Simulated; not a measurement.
Input (PBE0/def2-SVP):

Input:
```yaml
crystal:
  periodic: [false, false, false]
  atoms:
    - {symbol: C, position_ang: [-0.24049525, -1.26527185, -0.93598686]}
    - {symbol: C, position_ang: [-0.32558548, -0.13800598, 0.09062058]}
    - {symbol: C, position_ang: [-1.10158784, 1.06049551, -0.45368377]}
    - {symbol: C, position_ang: [-0.94841294, -0.63343750, 1.38921475]}
    - {symbol: O, position_ang: [1.01256971, 0.27151758, 0.48437921]}
    - {symbol: C, position_ang: [1.86490379, 0.72359812, -0.46214024]}
    - {symbol: H, position_ang: [0.34538318, -2.09449479, -0.53842395]}
    - {symbol: H, position_ang: [-1.24112207, -1.62884634, -1.17441954]}
    - {symbol: H, position_ang: [0.22895101, -0.92672754, -1.85938270]}
    - {symbol: H, position_ang: [-0.68731876, 1.42084555, -1.39512641]}
    - {symbol: H, position_ang: [-2.13920228, 0.77729694, -0.63538874]}
    - {symbol: H, position_ang: [-1.08713982, 1.87870172, 0.26710636]}
    - {symbol: H, position_ang: [-1.96829789, -0.97822431, 1.21502434]}
    - {symbol: H, position_ang: [-0.97244018, 0.16794603, 2.12823614]}
    - {symbol: H, position_ang: [-0.36504793, -1.45950029, 1.79644062]}
    - {symbol: H, position_ang: [1.47764400, 1.14034488, -1.38231647]}
    - {symbol: H, position_ang: [2.81509927, 1.04624768, -0.06493010]}
basis:
  gaussian:
    orbitals: def2-SVP
hamiltonian:
  xc: {name: PBE0}
magnetization: {spin_polarized: true, initial_magnetization: 1}
```

End of the output:

```
integrals: 0.09 GiB planned
1571 factors; their error is unknown
0.21 GiB of the device are held for the grids
0.82 GiB of device memory are held for the factors and their scratch space
mean field: 0.72 GiB planned
mean field evaluation 1: about -7387.4401 eV, gradient 4.1e1 eV
mean field evaluation 2: about -7387.0384 eV, gradient 4.2e1 eV
mean field evaluation 4: about -7395.7917 eV, gradient 1.9e0 eV
mean field evaluation 8: about -7395.8007 eV, gradient 6.1e-2 eV
mean field evaluation 16: about -7395.7848 eV, gradient 2.1e-4 eV
mean field -7395.78483017 eV, -271.7900794656 hartree, gradient 3.8e-5 eV, S^2 0.753710; 0 other end points of the search recorded, 0 dependent functions left out
reference -7395.78485882 eV, -271.7900805186 hartree; 25, 24 occupied and 114, 115 virtual orbitals, 1571 factors
Total energy: -7395.78485882 eV, -271.7900805186 hartree
```
